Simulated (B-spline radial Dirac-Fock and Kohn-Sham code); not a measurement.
# Binding energies of Fr³⁺ at several levels of theory

System: the Fr³⁺ ion, [Xe] 4f14 5d10 6s2 6p4.

The density-functional columns are spherical, spin-unpolarised Dirac-Kohn-Sham results without Breit or QED terms: −ε is minus the orbital energy of the initial state and ΔSCF the difference of two total energies. The reference in the last column comes from multi-electron Dirac-Fock with separately optimised hole states, Breit and Lamb-shift corrections added in first order. All numbers are from a radial finite-basis atomic code, in eV; a selection of levels is shown. For the 1s level of heavy atoms much of the gap between ΔSCF and the reference is the Breit and QED part, -605.4 eV here; for other levels the error of the functional can be larger.

```
level    PBE −ε  PBE ΔSCF    LDA −ε  LDA ΔSCF  Dirac-Fock
    K  101129.2  101837.0  101053.0  101758.1    101161.1
   L1   18506.5   18641.2   18494.5   18629.6     18676.9
   L2   17825.1   18000.7   17819.2   17995.0     17937.1
   L3   14916.3   15057.3   14913.5   15054.7     15061.8
   M1    4585.4    4627.2    4582.2    4624.2      4691.0
   M2    4273.5    4318.7    4272.2    4317.5      4358.7
   M3    3613.5    3653.2    3613.0    3652.8      3700.0
   M4    3105.0    3152.7    3105.3    3153.0      3168.3
   M5    2967.5    3013.2    2967.7    3013.5      3033.2
   N1    1130.4    1150.3    1128.8    1148.8      1193.0
   N2     991.9    1011.8     991.1    1011.1      1045.6
   N3     824.9     843.4     824.1     842.6       877.6
   N4     600.2     618.7     600.1     618.7       639.6
   N5     569.2     587.3     569.0     587.2       608.4
   N6     275.5     293.8     275.9     294.3       295.0
   N7     267.9     286.0     268.3     286.4       287.6
   O1     248.5     259.6     248.8     259.9       272.9
   O2     197.6     208.3     198.0     208.7       216.7
   O4     88.04     97.02     88.22     97.22       96.79
   O5     83.03     91.83     83.19     92.00       91.79
   P1     54.41     60.53     54.77     60.92       60.60
 P2,3     37.16     42.40     37.46     42.73       41.45
```

**Question.** Order the estimates of the K (1s) level by their distance from the Dirac-Fock value, nearest first.
A. LDA ΔSCF
B. PBE −ε
C. PBE ΔSCF
D. LDA −ε

**Answer.** B (31.9 eV), D (108.1 eV), A (597.1 eV), C (676.0 eV).

An eigenvalue near the reference for a deep level is a cancellation of errors: it lacks relaxation, carries self-interaction and omits Breit and QED terms.

Values without a named source are computed, but for edge energies of neutral atoms, which are taken from tables.

One of the runs behind this took 17 s (wall time) on one thread of Intel Xeon Platinum 8488C (Sapphire Rapids). The host was shared, so the time is rough.
